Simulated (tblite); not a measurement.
Species: C4H12N2P (charge +1).
Cartesian coordinates in Å at the GFN2-xTB level; atoms count from 1:
```xyz
19
C4H12N2P angstrom
C     -2.652   -0.032    0.196
N     -1.224    0.028   -0.076
C     -0.559    1.341   -0.086
C      0.874    1.042   -0.514
N      1.194   -0.241    0.131
C      2.544   -0.769    0.008
P     -0.153   -1.149    0.287
H     -3.183    0.524   -0.577
H     -2.980   -1.070    0.165
H     -2.903    0.393    1.170
H     -0.590    1.814    0.900
H     -1.069    1.988   -0.801
H      1.572    1.799   -0.154
H      0.959    0.976   -1.603
H      2.831   -0.927   -1.034
H      2.611   -1.716    0.543
H      3.242   -0.064    0.460
H     -0.404   -2.210   -0.581
H     -0.117   -1.717    1.559
```

Calculated harmonic vibrations of the isolated species, GFN2-xTB (tblite), most abundant isotopes, no scaling. The method is semi-empirical: single wavenumbers can be off by several per cent or more. Modes of hydrogen on phosphorus can be 10 to 20 % off. One conformer, not necessarily the lowest.

Harmonic wavenumbers (cm⁻¹): 92.6, 145.2, 164.0, 170.0, 220.6, 230.5, 242.1, 297.1, 433.2, 549.4, 605.2, 640.8, 734.6, 744.1, 866.9, 877.5, 970.5, 998.9, 1043.5, 1053.7, 1081.0, 1086.9, 1100.6, 1136.1, 1145.4, 1184.5, 1196.7, 1221.6, 1241.8, 1303.5, 1331.8, 1409.3, 1409.6, 1450.6, 1450.8, 1461.8, 1470.7, 1474.1, 1476.3, 2258.4, 2276.4, 2937.3, 2946.8, 2981.3, 2981.6, 2996.4, 2999.0, 3016.1, 3017.2, 3021.9, 3022.6.

A = 4300, B = 1746, C = 1310 MHz; mass 119.074 u (most abundant isotopes); point group C2, symmetry number 2.

**Question.** What is the zero-point energy?

**Answer.** Half the sum of the wavenumbers: 35084 cm⁻¹ = 100.31 kcal/mol.

**Question.** Give the ideal-gas entropy at 298.15 K and 1 bar in the rigid-rotor, harmonic-oscillator model (classical rotation).

**Answer.** Translation 40.26, rotation 26.50, vibration 22.36: S = 89.1 cal/(mol K).

**Question.** And Cp and H(298.15 K) − H(0)?

**Answer.** Cp = 34.33 cal/(mol K), of which vibrations give 26.39 (their classical limit is 51 R = 101.3); H(298.15 K) − H(0) = 6.18 kcal/mol without the zero-point energy, 3.81 from vibrations.

**Question.** Which modes carry the vibrational entropy at 298.15 K?

**Answer.** 92.6 cm⁻¹: 3.60; 145.2 cm⁻¹: 2.73; 164.0 cm⁻¹: 2.50; 170.0 cm⁻¹: 2.44; 220.6 cm⁻¹: 1.95; 230.5 cm⁻¹: 1.88 cal/(mol K); the other 45 give 7.26 together.

**Question.** Blend soft modes into free rotors: weight 1/[1 + (100 cm⁻¹/ν̃)⁴] for the oscillator and the rest for a rotor with moment μB/(μ + B), μ = h/(8π²ν), B = 10⁻⁴⁴ kg m². What vibrational entropy results?

**Answer.** 21.93 cal/(mol K) in place of 22.36, which changes −T·S at 298.15 K by +0.13 kcal/mol.

**Question.** How do the functions run with temperature in this model?

**Answer.** 
```json
{"T (K)": "150", "S (cal/(mol K))": "70.7", "Cp (cal/(mol K))": "21.3", "H − H(0) (kcal/mol)": "2.09", "G − H(0) (kcal/mol)": "-8.51", "ln q(vib)": "1.70"}
{"T (K)": "250", "S (cal/(mol K))": "83.5", "Cp (cal/(mol K))": "29.7", "H − H(0) (kcal/mol)": "4.64", "G − H(0) (kcal/mol)": "-16.24", "ln q(vib)": "3.79"}
{"T (K)": "400", "S (cal/(mol K))": "100.6", "Cp (cal/(mol K))": "44.2", "H − H(0) (kcal/mol)": "10.18", "G − H(0) (kcal/mol)": "-30.06", "ln q(vib)": "7.05"}
{"T (K)": "600", "S (cal/(mol K))": "121.8", "Cp (cal/(mol K))": "60.5", "H − H(0) (kcal/mol)": "20.74", "G − H(0) (kcal/mol)": "-52.34", "ln q(vib)": "11.50"}
{"T (K)": "900", "S (cal/(mol K))": "149.6", "Cp (cal/(mol K))": "76.5", "H − H(0) (kcal/mol)": "41.49", "G − H(0) (kcal/mol)": "-93.17", "ln q(vib)": "18.08"}
```

q(vib) and H(0) count from the zero-point level.

Hindered rotation and anharmonicity are outside this model. Other conformers, if any are populated, would add a mixing term that is left out. The structure is chiral; the term R ln 2 for an equal mix with its mirror image is left out.
